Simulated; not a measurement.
The numbers below are computed, except where a source is named.
Neutral protactinium, configuration [Rn] 5f2 6d1 7s2.

Level of theory: Dirac Kohn-Sham, PBE, spin-unpolarised, spherical densities, finite nucleus; open shells fill j = l - 1/2 first; Fermi nuclear charge, rms radius 5.6995 fm (a radial shooting solver on a logarithmic mesh with Libxc functionals).

Energy parts (eV):
| part | energy |
|---|---|
| total | -742501.61 |
| kinetic | 902879.78 |
| electron-nucleus | -1910307.94 |
| Hartree | 277685.75 |
| exchange-correlation | -12759.19 |

Orbitals (lengths in bohr, moments of r in powers of bohr; r(max) is where P^2 peaks):
| orbital | occ. | eigenvalue (eV) | <r> | r(max) | <1/r> | small-component weight |
|---|---|---|---|---|---|---|
| 1s1/2 | 2 | -112628.4 | 0.01388 | 0.008290 | 120.1 | 1.24e-01 |
| 2s1/2 | 2 | -20948.42 | 0.05750 | 0.04938 | 30.30 | 2.92e-02 |
| 2p1/2 | 2 | -20212.08 | 0.04661 | 0.03532 | 30.28 | 2.93e-02 |
| 2p3/2 | 4 | -16587.12 | 0.05669 | 0.04413 | 22.50 | 2.49e-02 |
| 3s1/2 | 2 | -5267.099 | 0.1496 | 0.1393 | 11.04 | 1.00e-02 |
| 3p1/2 | 2 | -4928.036 | 0.1406 | 0.1290 | 10.96 | 9.96e-03 |
| 3p3/2 | 4 | -4095.335 | 0.1588 | 0.1465 | 8.903 | 8.66e-03 |
| 3d3/2 | 4 | -3548.922 | 0.1370 | 0.1128 | 8.806 | 8.56e-03 |
| 3d5/2 | 6 | -3378.943 | 0.1424 | 0.1174 | 8.386 | 8.23e-03 |
| 4s1/2 | 2 | -1331.251 | 0.3258 | 0.3103 | 4.730 | 3.61e-03 |
| 4p1/2 | 2 | -1178.158 | 0.3242 | 0.3062 | 4.623 | 3.51e-03 |
| 4p3/2 | 4 | -962.3256 | 0.3605 | 0.3403 | 3.916 | 3.01e-03 |
| 4d3/2 | 4 | -715.8984 | 0.3579 | 0.3284 | 3.735 | 2.80e-03 |
| 4d5/2 | 6 | -676.0707 | 0.3688 | 0.3382 | 3.588 | 2.68e-03 |
| 4f5/2 | 6 | -352.5616 | 0.3597 | 0.2888 | 3.315 | 2.34e-03 |
| 4f7/2 | 8 | -342.2958 | 0.3651 | 0.2931 | 3.260 | 2.29e-03 |
| 5s1/2 | 2 | -292.4269 | 0.6831 | 0.6477 | 2.087 | 1.14e-03 |
| 5p1/2 | 2 | -233.4755 | 0.7118 | 0.6673 | 1.976 | 1.05e-03 |
| 5p3/2 | 4 | -183.2952 | 0.7910 | 0.7391 | 1.716 | 8.81e-04 |
| 5d3/2 | 4 | -96.6972 | 0.8917 | 0.8027 | 1.491 | 6.91e-04 |
| 5d5/2 | 6 | -89.2964 | 0.9201 | 0.8265 | 1.436 | 6.54e-04 |
| 6s1/2 | 2 | -45.0885 | 1.515 | 1.388 | 0.8773 | 2.75e-04 |
| 6p1/2 | 2 | -28.2667 | 1.699 | 1.518 | 0.7739 | 2.17e-04 |
| 6p3/2 | 4 | -20.1537 | 1.940 | 1.712 | 0.6650 | 1.67e-04 |
| 7s1/2 | 2 | -4.0986 | 4.162 | 3.579 | 0.3016 | 3.44e-05 |
| 6d3/2 | 1 | -2.5534 | 3.248 | 2.413 | 0.4013 | 5.99e-05 |
| 5f5/2 | 2 | -2.3881 | 1.604 | 1.105 | 0.8581 | 2.57e-04 |
| 6d5/2 | 0 | -2.1012 | 3.472 | 2.546 | 0.3755 | 5.23e-05 |
| 5f7/2 | 0 | -1.6990 | 1.677 | 1.128 | 0.8288 | 2.42e-04 |
| 7p1/2 | 0 | -1.5544 | 5.523 | 4.542 | 0.2257 | 1.83e-05 |
| 7p3/2 | 0 | -1.0175 | 6.459 | 5.268 | 0.1922 | 1.33e-05 |

The highest occupied level is 5f5/2 at -2.388 eV. For comparison, the ionisation energy in NIST's Atomic Spectra Database is 5.9 eV (semi-empirical). In exact Kohn-Sham theory the highest level is minus the ionisation energy, but local and semilocal functionals leave it too shallow, through self-interaction and a potential that decays too fast; potentials with the right tail come closer.

Beside tabulated values, note that spin-unpolarised runs miss the spin-polarisation part of the exchange energy of open shells.

Run time: the run behind this took 0.2 s on one thread (processor not recorded).
